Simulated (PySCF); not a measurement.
The numbers below are computed, except where a source is named.
**C2H8FGeOSi**

The system: C2H8FGeOSi, a small molecule (built as: C site whose three back bonds go to CH2SiH3, OGeH3, F); neutral, doublet. The structure, one conformer, was relaxed in the gas phase by PBE0-D3(BJ)/def2-SVP. No frequency run checks that it is a minimum.

SMILES: F[C](C[SiH3])[O][GeH3]

```xyz
14

C     0.214    0.278    0.867
C    -1.130   -0.337    1.029
Si   -2.136   -0.436   -0.589
O     1.100   -0.421    0.154
Ge    2.649    0.342   -0.408
F     0.165    1.589    0.489
H    -1.003   -1.358    1.419
H    -1.713    0.232    1.770
H    -2.476    0.933   -1.080
H    -3.408   -1.182   -0.336
H    -1.357   -1.150   -1.643
H     3.466   -0.876   -0.849
H     2.343    1.284   -1.579
H     3.276    1.079    0.784
```
(Å; atoms numbered from 1)

EPR values by unrestricted B3LYP, IGLO-III on C F O Si, def2-TZVP-core on Ge, pcH-1 on H (-core: s and p functions uncontracted, three tight s functions added).

Q: Predict g and the largest hyperfine couplings. Where does the spin sit?

A: g = 2.0018, 2.0033, 2.0045. The spin sits on C1 (85 %, bonded to 1 C + 1 F + 1 O) by Mulliken populations.
| atom | isotope | isotropic (MHz) | dipolar, principal values (MHz) |
| --- | --- | --- | --- |
| F6 | 19F | 287.3 | -173.7, -155.0, 328.8 |
| C1 | 13C | 358.1 | -70.4, -68.9, 139.3 |
| Si3 | 29Si | -68.9 | -17.2, 8.4, 8.7 |
| O4 | 17O | -20.7 | -47.0, 22.4, 24.5 |
| C2 | 13C | 27.1 | -4.9, -4.3, 9.2 |
| H8 | 1H | 23.6 | -6.0, -5.1, 11.1 |

Q: How do the isotropic couplings move with BHandHLYP?

A: F6 287.3 to 320.3 MHz, C1 358.1 to 402.6 MHz, Si3 -68.9 to -67.5 MHz, O4 -20.7 to -27.5 MHz.

Hyperfine couplings lack scalar relativity, which matters from Cu on.

Timing: of two timed runs behind this (inputs of 14 atoms), the shorter took 3.9 min of wall time and the longer 4.3 min, on one thread of Arm Neoverse V2. The hosts were shared with other jobs.
